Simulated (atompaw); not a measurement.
# PBE PAW (atompaw) dataset for Ag, scalar-relativistic all-electron reference.

```
Element                 : Ag (Z = 47)
Generator               : atompaw 4.2.0.5
Type                    : PAW
Functional              : PBE
Relativity              : scalar-relativistic
Frozen core             : [Ar] 3d10 4s2
Valence charge          : 17
Reference configuration : 4p6 4d10 5s1 5p0
Partial waves           : 5s (bound): rc 2.65 bohr; 5s channel at 1.7 Ry: rc 2.65 bohr; 4p (bound): rc 1.65 bohr; 5p (bound, empty): rc 1.50 bohr; 4d (bound): rc 1.55 bohr; 4d channel at 0.2 Ry: rc 2.65 bohr
Local potential         : bessel scheme, radius 2.00 bohr
Core correction         : smooth core density matched at 2.35 bohr
Augmentation charge     : besselshape compensation charge, radius 2.10 bohr; PAW radius 2.65 bohr; waves and projectors: custom rrkj gramschmidtortho
```

(1) Estimate the cutoffs (Ry, on a coarse ladder) from which the occupation-weighted sum of valence levels, in a spherical-Bessel basis at the reference potential, stays within 10 and 1 mRy of its value at 400 Ry.

(2) Does the potential have ghost states?

(3) Is the overlap operator S = 1 + Σ q|β⟩⟨β| positive definite (Bessel basis up to 400 Ry)?

(4) Which valence shell sets the plane-wave cutoff?

Results:

(1) 50 Ry and 80 Ry.

(2) No extra level below or beside the all-electron valence levels (s, p, d, f tested). The logarithmic derivative shows an extra or strongly shifted pseudo pole above the reference energy (d near 0.95 Ry).

(3) Yes: its lowest eigenvalue is 0.11 (d channel).

(4) 4d: its level needs 45 Ry to come within 1 mRy, against 35 Ry for 4p.

Time and hardware: the atompaw run behind this took 3.4 s of wall time on one thread (processor not recorded).
